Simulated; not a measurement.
Consider the formal exchange of groups at a B–Te bond: `CSB[TeH]` + `CCCNC` → `CCBSC` + `CNC[TeH]`.

Isolated molecules relaxed with PBE0-D4/def2-TZVP; ΔE leaves out vibrations. CCSD(T)/CBS adds triple-zeta CCSD(T) − MP2 to the extrapolated MP2 energy (def2 sets, frozen cores). DFT in def2-TZVPP. B3LYP here is the variant with VWN-RPA as its local correlation; programs differ in this. Elements past krypton have def2 core potentials. For Te outer-core shells are correlated without core-valence functions, which leaves a few kJ/mol of doubt a bond. Each species was taken in one conformer, which may not be the lowest.

**Question.** Is it downhill or uphill in electronic energy at CCSD(T)/CBS, and by how much? (Best estimate.)

**Answer.** The program gave: Uphill: ΔE = +63.1 kJ/mol.

**Question.** What do these levels give: PBE-D4, r2SCAN-D4, PBE0-D4, B3LYP-D4, ωB97X-V, ωB97M-V, B2PLYP, PBE0, B3LYP, MP2/def2-TZVPP, MP2/CBS(def2), CCSD/CBS(def2)? (Best estimate.)

**Answer.** The calculation gave: PBE-D4 62.7, r2SCAN-D4 64.8, PBE0-D4 65.2, B3LYP-D4 58.9, ωB97X-V 61.9, ωB97M-V 59.9, B2PLYP 61.5, PBE0 64.4, B3LYP 57.4, MP2/def2-TZVPP 68.0, MP2/CBS(def2) 66.2, CCSD/CBS(def2) 62.1 kJ/mol.

Largest T1 diagnostic among the species: 0.013.

In def2-TZVPP, CCSD(T) changes the Hartree–Fock value by +3.7 kJ/mol (the triples alone add +1.0 kJ/mol) and MP2 changes it by +6.8 kJ/mol.

Wall times of runs on species here (9 to 16 atoms): PBE-D4/def2-TZVPP single point (4 runs), 1.2 to 3.5 s each; B3LYP-D4/def2-TZVPP single point (4 runs), 2.1 to 7 s each; wB97M-V/def2-TZVPP single point (4 runs), 4.4 to 15 s each; CCSD(T)/def2-TZVPP single point (4 runs), 29 s to 5.9 min each. They ran on 4 threads of various Arm Neoverse and Intel Xeon processors (where recorded). Some hosts were shared, so the times are rough. The program was a development build.
